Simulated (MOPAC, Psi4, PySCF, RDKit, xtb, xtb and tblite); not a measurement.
Two geometries of SMILES C#CCCSC, relaxed at GFN2-xTB with one dihedral held; other torsions can differ between them too.

Structure A

```
14

C     -3.2991    -0.0347    -0.4027
C     -2.1861     0.2078    -0.0360
C     -0.8252     0.4521     0.3950
C      0.0074    -0.8367     0.4143
S      1.0737    -1.0165    -1.0532
C     -0.1887    -1.4048    -2.2976
H     -4.2817    -0.2277    -0.7144
H     -0.3553     1.1870    -0.2643
H     -0.8579     0.8790     1.4021
H      0.7049    -0.8297     1.2512
H     -0.6246    -1.7219     0.4850
H      0.3265    -1.5040    -3.2471
H     -0.9157    -0.5996    -2.3454
H     -0.6749    -2.3408    -2.0361
```

Structure B

```
14

C      3.3141    -0.0302    -0.3106
C      2.1827     0.1897     0.0091
C      0.8137     0.4405     0.4124
C     -0.0705    -0.8185     0.3945
S      0.8271    -2.4039     0.4438
C      1.5370    -2.3049     2.1114
H      4.3052    -0.2230    -0.5937
H      0.3799     1.1962    -0.2478
H      0.8363     0.8550     1.4265
H     -0.6279    -0.8778    -0.5405
H     -0.7783    -0.8095     1.2235
H      2.0304    -3.2527     2.2975
H      2.2608    -1.4958     2.1485
H      0.7409    -2.1524     2.8352
```

### Question
Which is lower in energy at the level B3LYP-D3(BJ)/def2-TZVP // GFN2-xTB (Psi4), and by how much?

### Answer
A is lower, by 10.49 kJ/mol (dihedral C2–C3–C4–S5: 100° in A, 20° in B).

E(B) − E(A) in kJ/mol at the other levels, on the same two geometries: GFN2-xTB (xtb and tblite) 8.78; MMFF94 // GFN2-xTB (RDKit) 23.38; B3LYP/def2-TZVP // GFN2-xTB (Psi4) 12.45; PBE/def2-TZVP // GFN2-xTB (Psi4) 10.91; PBE-D3(BJ)/def2-TZVP // GFN2-xTB (Psi4) 9.97; UFF // GFN2-xTB (RDKit) 14.16; PM3, restricted, heats of formation // GFN2-xTB (MOPAC) 15.14; PM7, restricted, heats of formation // GFN2-xTB (MOPAC) 6.43; GFN1-xTB // GFN2-xTB (xtb) 6.56; restricted B3LYP/6-31G*, spherical d, density fitting // GFN2-xTB (PySCF) 12.88; restricted LDA (SVWN5)/6-31G*, spherical d, density fitting // GFN2-xTB (PySCF) 9.36; restricted Hartree-Fock/LANL2DZ, with its core potentials past Ne // GFN2-xTB (PySCF) 15.04; restricted Hartree-Fock/STO-3G // GFN2-xTB (PySCF) 5.28.
